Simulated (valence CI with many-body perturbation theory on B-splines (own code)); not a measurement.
**Db⁸⁹⁺: E2, M1, M2 decay**

Calculated by configuration interaction combined with many-body perturbation theory (CI+MBPT): six valence electrons over a frozen Dirac-Fock core [Ne], radial functions for each j: 9 s, 9 p, 8 d, 6 f, 3 g, 1 h, with the one-electron correlation potential Σ1 (screened to all orders), the two-electron term Σ2, the three-electron term Σ3, Breit, model QED; selected single and double excitations, second order for the rest, scaled by the run's own slope (own B-spline code, finite nucleus).

No measured spectrum was set against this ion. As an estimate, large intervals hold to a few tenths of a per cent, small ones and those within an open d or f shell to about a per cent. Among the levels kept, up to 1500 cm⁻¹ of a level comes from second order outside the variational space, and about a tenth of that is noise between levels of different J, which matters for small intervals.

Lines 1 to 37 of 37 in falling wavelength, among levels below 209.94 Ry, chosen from the decays that carry over 1 % of a level's rate. Wavelengths and rates use the calculated energies. Electric multipoles are in the length gauge with retardation, E1 and E2 with the static RPA response of the core. M1 uses the relativistic operator with retardation. S is in atomic units (e²a₀⁴ for E2 and M2, e²a₀⁶ for E3), for M1 in squared Bohr magnetons. Weak lines are less certain than strong ones. Lines between different terms over intervals too small for the method are left out, as are lines whose strength nearly cancels. The highest levels of a list are the least certain.

Levels are named by their leading jj configuration (3d3/2^4 stands for four electrons in 3d with j = 3/2), which in mixed levels can hold well under half, so a name can repeat and another be missing. Letters in brackets count levels of one name in rising energy.

| λ vac (Å) | Upper | Lower | Type | A (s⁻¹) | S (a.u.) |
| --- | --- | --- | --- | --- | --- |
| 19100 | (3s^2 3p1/2^2 3p3/2 3d3/2) J=0 | (3s^2 3p1/2^2 3p3/2 3d3/2) J=1 | M1 | 4.42e+00 | 1.14e+00 |
| 812.1 | (3s^2 3p1/2^2 3p3/2 3d3/2) J=0 | (3s^2 3p1/2^2 3p3/2 3d3/2) J=2 | E2 | 5.49e-01 | 1.73e-04 |
| 393.9 | (3s^2 3p1/2^2 3p3/2^2) J=0 | (3s^2 3p1/2^2 3p3/2^2) J=2 | E2 | 2.86e+01 | 2.43e-04 |
| 31.99 | (3s^2 3p1/2^2 3p3/2 3d3/2) J=0 | (3s^2 3p1/2^2 3p3/2^2) J=2 | M2 | 2.72e-01 | 8.14e-12 |
| 31.58 | (3s^2 3p1/2^2 3p3/2 3d5/2) J=4 | (3s^2 3p1/2^2 3p3/2 3d3/2) J=3 | M1 | 3.43e+08 | 3.60e+00 |
| 6.231 | (3s^2 3p1/2 3p3/2^2 3d5/2) J=4 [a] | (3s^2 3p1/2^2 3p3/2 3d5/2) J=3 | M1 | 2.14e+10 | 1.73e+00 |
| 6.228 | (3s^2 3p1/2 3p3/2^2 3d5/2) J=3 | (3s^2 3p1/2^2 3p3/2 3d5/2) J=3 | M1 | 8.72e+09 | 5.46e-01 |
| 6.195 | (3s^2 3p1/2 3p3/2^2 3d5/2) J=0 | (3s^2 3p1/2^2 3p3/2 3d5/2) J=1 | M1 | 1.15e+10 | 1.02e-01 |
| 6.175 | (3s^2 3p1/2 3p3/2^2 3d5/2) J=4 [b] | (3s^2 3p1/2^2 3p3/2 3d5/2) J=3 | M1 | 4.91e+09 | 3.86e-01 |
| 6.175 | (3s^2 3p1/2 3p3/2^2 3d5/2) J=4 [b] | (3s^2 3p1/2^2 3p3/2 3d5/2) J=3 | E2 | 6.00e+08 | 4.33e-05 |
| 6.164 | (3s^2 3p1/2 3p3/2^2 3d5/2) J=5 | (3s^2 3p1/2^2 3p3/2 3d5/2) J=3 | E2 | 2.47e+09 | 2.16e-04 |
| 6.147 | (3s^2 3p1/2 3p3/2^2 3d5/2) J=3 | (3s^2 3p1/2^2 3p3/2 3d5/2) J=2 | M1 | 3.44e+10 | 2.07e+00 |
| 6.131 | (3s^2 3p1/2 3p3/2^2 3d3/2) J=2 [a] | (3s^2 3p1/2^2 3p3/2 3d3/2) J=1 | M1 | 1.08e+10 | 4.61e-01 |
| 6.129 | (3s^2 3p1/2 3p3/2^3) J=1 | (3s^2 3p1/2^2 3p3/2^2) J=0 | M1 | 2.31e+10 | 5.90e-01 |
| 6.128 | (3s^2 3p1/2 3p3/2^2 3d3/2) J=2 [a] | (3s^2 3p1/2^2 3p3/2 3d3/2) J=3 | M1 | 9.26e+09 | 3.95e-01 |
| 6.123 | (3s^2 3p1/2 3p3/2^2 3d3/2) J=0 | (3s^2 3p1/2^2 3p3/2 3d3/2) J=1 | M1 | 6.95e+10 | 5.91e-01 |
| 6.104 | (3s^2 3p1/2 3p3/2^2 3d5/2) J=4 [a] | (3s^2 3p1/2^2 3p3/2 3d5/2) J=4 | M1 | 4.71e+10 | 3.57e+00 |
| 6.104 | (3s^2 3p1/2 3p3/2^2 3d5/2) J=4 [a] | (3s^2 3p1/2^2 3p3/2 3d5/2) J=4 | E2 | 1.58e+09 | 1.08e-04 |
| 6.102 | (3s^2 3p1/2 3p3/2^2 3d5/2) J=3 | (3s^2 3p1/2^2 3p3/2 3d5/2) J=4 | M1 | 1.63e+10 | 9.63e-01 |
| 6.102 | (3s^2 3p1/2 3p3/2^2 3d5/2) J=3 | (3s^2 3p1/2^2 3p3/2 3d5/2) J=4 | E2 | 2.41e+09 | 1.27e-04 |
| 6.096 | (3s^2 3p1/2 3p3/2^2 3d3/2) J=3 [a] | (3s^2 3p1/2^2 3p3/2 3d3/2) J=3 | M1 | 4.17e+10 | 2.45e+00 |
| 6.095 | (3s^2 3p1/2 3p3/2^2 3d5/2) J=4 [b] | (3s^2 3p1/2^2 3p3/2 3d5/2) J=2 | E2 | 3.58e+09 | 2.42e-04 |
| 6.091 | (3s^2 3p1/2 3p3/2^3) J=2 | (3s^2 3p1/2^2 3p3/2^2) J=0 | E2 | 2.20e+09 | 8.23e-05 |
| 6.087 | (3s^2 3p1/2 3p3/2^2 3d3/2) J=2 [a] | (3s^2 3p1/2^2 3p3/2 3d3/2) J=2 | M1 | 3.63e+10 | 1.52e+00 |
| 6.079 | (3s^2 3p1/2 3p3/2^2 3d3/2) J=0 | (3s^2 3p1/2^2 3p3/2 3d3/2) J=2 | E2 | 2.25e+09 | 1.67e-05 |
| 6.071 | (3s^2 3p1/2 3p3/2^2 3d3/2) J=4 | (3s^2 3p1/2^2 3p3/2 3d3/2) J=3 | M1 | 1.16e+10 | 8.68e-01 |
| 6.071 | (3s^2 3p1/2 3p3/2^2 3d3/2) J=4 | (3s^2 3p1/2^2 3p3/2 3d3/2) J=3 | E2 | 5.64e+09 | 3.73e-04 |
| 6.066 | (3s^2 3p1/2 3p3/2^2 3d5/2) J=1 | (3s^2 3p1/2^2 3p3/2 3d5/2) J=2 | M1 | 4.70e+10 | 1.17e+00 |
| 6.051 | (3s^2 3p1/2 3p3/2^2 3d5/2) J=4 [b] | (3s^2 3p1/2^2 3p3/2 3d5/2) J=4 | M1 | 8.50e+09 | 6.28e-01 |
| 6.051 | (3s^2 3p1/2 3p3/2^2 3d5/2) J=4 [b] | (3s^2 3p1/2^2 3p3/2 3d5/2) J=4 | E2 | 3.32e+09 | 2.17e-04 |
| 6.040 | (3s^2 3p1/2 3p3/2^2 3d5/2) J=5 | (3s^2 3p1/2^2 3p3/2 3d5/2) J=4 | M1 | 1.17e+10 | 1.06e+00 |
| 6.040 | (3s^2 3p1/2 3p3/2^2 3d5/2) J=5 | (3s^2 3p1/2^2 3p3/2 3d5/2) J=4 | E2 | 5.08e+09 | 4.01e-04 |
| 6.035 | (3s^2 3p1/2 3p3/2^3) J=1 | (3s^2 3p1/2^2 3p3/2^2) J=2 | M1 | 5.97e+10 | 1.46e+00 |
| 6.035 | (3s^2 3p1/2 3p3/2^3) J=1 | (3s^2 3p1/2^2 3p3/2^2) J=2 | E2 | 5.75e+09 | 1.23e-04 |
| 6.030 | (3s^2 3p1/2 3p3/2^2 3d3/2) J=4 | (3s^2 3p1/2^2 3p3/2 3d3/2) J=2 | E2 | 2.46e+09 | 1.57e-04 |
| 5.998 | (3s^2 3p1/2 3p3/2^3) J=2 | (3s^2 3p1/2^2 3p3/2^2) J=2 | M1 | 3.59e+10 | 1.44e+00 |
| 5.998 | (3s^2 3p1/2 3p3/2^3) J=2 | (3s^2 3p1/2^2 3p3/2^2) J=2 | E2 | 8.15e+09 | 2.83e-04 |

The run behind this took 5.5 min of wall time on one thread of Intel Xeon at 2.3 GHz. The host was shared with other jobs.
